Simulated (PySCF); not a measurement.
Method used: delta-SCF UKS SCAN, pcX-2 on the ionised atom, pcseg-1 elsewhere, spin-free X2C in PySCF 2.14.0. Geometries: GFN2-xTB; isolated species, one conformer each. Kα1 is taken as the energy difference of the 1s-hole and 2p3/2-hole states at the ground state's geometry. 2p3/2 and 2p1/2 are the ΔSCF energy of one spin-free 2p hole plus the eigenvalues of a spin–orbit and ligand-field matrix of the shell.

```
                                        site  Si 2p3/2 (eV)
Si2 in `[F:1][SiH2:2][CH2:3][CH2:4][SiH3:5]`         107.67
                      silicon in `N#C[SiH3]`         108.30
                 silicon in `C=C(C)O[SiH-]O`         100.71
```

Q: What are the Si 1s binding energies, and the Kα1 emission energies that follow?

A: 
```json
{"site": "silicon in `C=C(C)O[SiH-]O`", "bonded to": "2 O and H", "1s (eV)": "1840.71", "2p3/2 (eV)": "100.71", "Kα1 = 1s − 2p3/2 (eV)": "1740.00"}
{"site": "Si2 in `[F:1][SiH2:2][CH2:3][CH2:4][SiH3:5]`", "bonded to": "F, C and 2 H", "1s (eV)": "1847.53", "2p3/2 (eV)": "107.67", "Kα1 = 1s − 2p3/2 (eV)": "1739.86"}
{"site": "silicon in `N#C[SiH3]`", "bonded to": "C and 3 H", "1s (eV)": "1848.07", "2p3/2 (eV)": "108.30", "Kα1 = 1s − 2p3/2 (eV)": "1739.77"}
```

Ranges: 1s 7.36 eV, 2p3/2 7.59 eV, Kα1 0.23 eV. A straight-line fit of 1s on 2p3/2 has slope 0.97.

Run times: 3 timed runs behind this (inputs of 6 to 14 atoms) needed 6.9 s to 2.6 min of wall time each, on one thread of Arm Neoverse N1 (where recorded). Some hosts were shared with other jobs.
